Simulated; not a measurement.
**One elementary step**

Start structure (CH$_{8}$N$_{2}$Si, closed shell), relaxed at PBE0-D4/def2-TZVP:

```tsv
atom	x (Å)	y (Å)	z (Å)
Si1	-0.2555	0.4195	0.3660
H2	-0.7734	-3.2722	-1.3656
C3	1.2319	0.0354	-0.6603
H4	1.0946	-0.9381	-1.1311
N5	-0.0593	1.9270	1.1072
N6	-1.4572	-0.6153	0.4384
H7	2.1371	0.0076	-0.0488
H8	1.3783	0.7873	-1.4397
H9	-0.7489	2.3372	1.7136
H10	0.7564	2.5036	0.9873
H11	-2.3058	-0.4940	0.9689
H12	-0.9982	-2.6982	-0.9357
```

The step: CH₆N₂Si ([CH3][Si]([NH])[NH2]) + H₂ → CH₆N₂Si ([CH2][Si]([NH2])[NH2]) + H₂; bonds formed: H2–H4, N6–H12; bonds broken: H2–H12, C3–H4. Program: an electronic-structure code. Basis: def2-TZVPP and def2-QZVPP. Cores are frozen in the correlated methods. Extrapolation: Hartree–Fock as exp(−7.88 √X), correlation as X^−2.97. Energies below are by CCSD(T) at an estimated basis limit (MP2 extrapolated from triple and quadruple zeta, plus CCSD(T) − MP2 in triple zeta).

What are the electronic barrier and the energy of the step, from the start structure to the end structure? (Judge from chemistry; the value comes from the calculation.)

The calculation gives: Barrier 47.62 kcal/mol; step energy 7.36 kcal/mol (uphill); reverse barrier, their difference, 40.26 kcal/mol. Barrier and step energy count from the start structure, the reverse barrier from the end structure.

The saddle point: One imaginary mode of 1460i cm⁻¹.
```
  pair  start (Å)  saddle (Å)  end (Å)
 H2–H4       3.00        1.20     0.75
N6–H12       2.54        1.13     1.01
H2–H12       0.75        1.28     2.82
 C3–H4       1.09        1.31     3.02
```

Zero-point energy (harmonic, PBE0-D4): ZPE is 56.54 kcal/mol at the start and 55.40 kcal/mol at the saddle, so the barrier goes from 47.62 to 46.49 kcal/mol.

T1 diagnostic: at most 0.019.

Labels in which every atom is bracketed show which atoms are joined, not bond orders.

For scale, one of the runs: CCSD(T)/def2-TZVPP, 247 basis functions, launched by `dft run in.yaml --threads 4 --pin off --events-out ev --progress --plain --max-ram 9574MiB`. Time: 120 s of wall clock on 4 CPU threads of an Arm Neoverse V1; the host was shared. Peak host memory: 5.1 GiB.
